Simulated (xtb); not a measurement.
Someone meant to run GFN2-xTB in xtb 6.7.1 on lead atom (Pb), triplet (GFN-xTB shapes and energies of metal compounds can be far from the true ones).

The xtb input:
```
$ xtb mol.xyz --gfn 2 --chrg 0 --uhf 2 --json

# file mol.xyz
2

Pb    0.00000000    0.00000000    0.00000000
```

What the program printed (banner, timings and long lists left out):

```
########################################################################
[ERROR] Program stopped due to fatal error
-2- reading geometry input 'mol.xyz' failed
-1- Error: Atom number missmatch in xyz file
 --> mol.xyz:1:1
  |
1 | 2
  | ^ found 1 atoms in input
  |
########################################################################
```

### Question
Why isn't this the intended calculation, and what should change?

### Answer
The first line of the XYZ file counts one atom too many. The program stops before any SCF cycle: `-1- Error: Atom number missmatch in xyz file`. Mend: give the true count.
```diff
 # file mol.xyz
-2
+1
```
The mended run converges to -2.20303 Eh.
